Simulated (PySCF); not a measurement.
**Computed structure and properties of Hg(NCO)2**

System: Hg(NCO)2 (singlet); start: displaced along the imaginary mode (C2h). Method: PySCF 2.14.0, RKS r2SCAN, Hg def2-SVP with ECP60, N def2-SVP, C def2-SVP, O def2-SVP; non-relativistic Hamiltonian with scalar-relativistic core potentials where named; density fitting; no spin-orbit coupling.

Input of the relaxation:

```python
mol = gto.M(atom='''
Hg     0.00000     0.00000    -0.00000
N     -0.00874    -0.24985     1.93424
C     -0.00095    -0.02705     3.13279
O      0.00395     0.11292     4.30992
N      0.00874     0.24985    -1.93424
C      0.00095     0.02705    -3.13279
O     -0.00395    -0.11292    -4.30992''',
    basis={'Hg': 'def2-SVP', 'N': 'def2-SVP', 'C': 'def2-SVP', 'O': 'def2-SVP'},
    ecp={'Hg': 'def2-SVP'},
    charge=0, spin=0)
mf = dft.RKS(mol, xc='R2SCAN')
mf.grids.atom_grid = (50, 194)
mf = mf.density_fit()  # fitting sets: Hg def2-universal-JKFIT, N def2-universal-JKFIT, C def2-universal-JKFIT, O def2-universal-JKFIT
mf.conv_tol = 1e-08; mf.max_cycle = 55
mf.kernel(dm0)  # dm0: converged density of the start geometry
# quasi-Newton relaxation in Cartesian coordinates to a largest gradient under 0.00045 Eh/bohr, steps kept in the point group
```

Run from Python with OMP_NUM_THREADS=2; the lines above give its settings. Where DIIS fails, smearing, a level shift and second-order steps follow.
It took 51 s on 2 threads of Arm Neoverse V2, with other jobs on the host, from the converged density of the start.

Course of the relaxation:

| step | energy above end (eV) | largest force component within the symmetry (eV/Å) |
| --- | --- | --- |
| 0 | 0.1016 | 1.445 |
| 1 | 0.0841 | 1.530 |
| 2 | 0.0573 | 0.096 |
| 3 | 0.0546 | 0.105 |
| 4 | 0.0402 | 0.262 |
| 5 | 0.0305 | 0.579 |
| 6 | 0.0201 | 0.664 |
| 7 | 0.0039 | 0.311 |
| 8 | 0.0035 | 0.452 |
| 9 | 0.0002 | 0.093 |
| 10 | 0.0001 | 0.091 |
| 11 | 0.0000 | 0.013 |

Relaxed geometry (C2h):

```xyz
7

Hg    0.0000    0.0000    0.0000
N    -0.0208   -0.5954    1.8786
C    -0.0029   -0.0829    2.9797
O     0.0107    0.3068    4.0877
N     0.0208    0.5954   -1.8786
C     0.0029    0.0829   -2.9797
O    -0.0107   -0.3068   -4.0877
```

| contact | Å |
| --- | --- |
| Hg1–N2 (NCO) | 1.971 |
| Hg1–N5 (NCO) | 1.971 |

On the finer grid (75, 302):

```
HOMO                                                          : -7.20 eV
LUMO                                                          : -2.54 eV
Dipole about the centre of mass                               : 0.00 D
Set of Mulliken populations of Hg1 outside the core potential : s 3.10, p 6.31, d 9.85, f 0.02
D3(BJ) dispersion energy (not in the energies)                : -0.045 eV
```

| atom | Mulliken (e) | Löwdin (e) | spin (e) |
| --- | --- | --- | --- |
| Hg1 | 0.73 | 0.55 | 0.00 |
| N2 | -0.41 | -0.29 | 0.00 |
| C3 | 0.20 | 0.11 | 0.00 |
| O4 | -0.15 | -0.09 | 0.00 |
| N5 | -0.41 | -0.29 | 0.00 |
| C6 | 0.20 | 0.11 | 0.00 |
| O7 | -0.15 | -0.09 | 0.00 |

No frequency check is given here. The steps kept the symmetry C2h of the start, so a lower state may lie off it.

Taking off one NCO (charge -1, singlet; the rest: singlet) in vacuum, both parts rigid, costs 10.03 eV; the small basis without counterpoise inflates it. Most of it is the attraction of opposite charges; other ways to part are cheaper, and one spin state was tried for the rest.

Rigid scan of NCO along the line from its metal, all other atoms held (where the atom bridges, its other bond changes as well):

```
distance to N2 (Å)  energy (eV)
              1.67        1.626
              1.77        0.602
              1.87        0.127
              1.97        0.000
              2.07        0.090
              2.17        0.307
              2.37        0.915
              2.67        1.862
              3.07        2.823
              3.57        3.537
```

One start shape was tried, so this needn't be the lowest isomer.
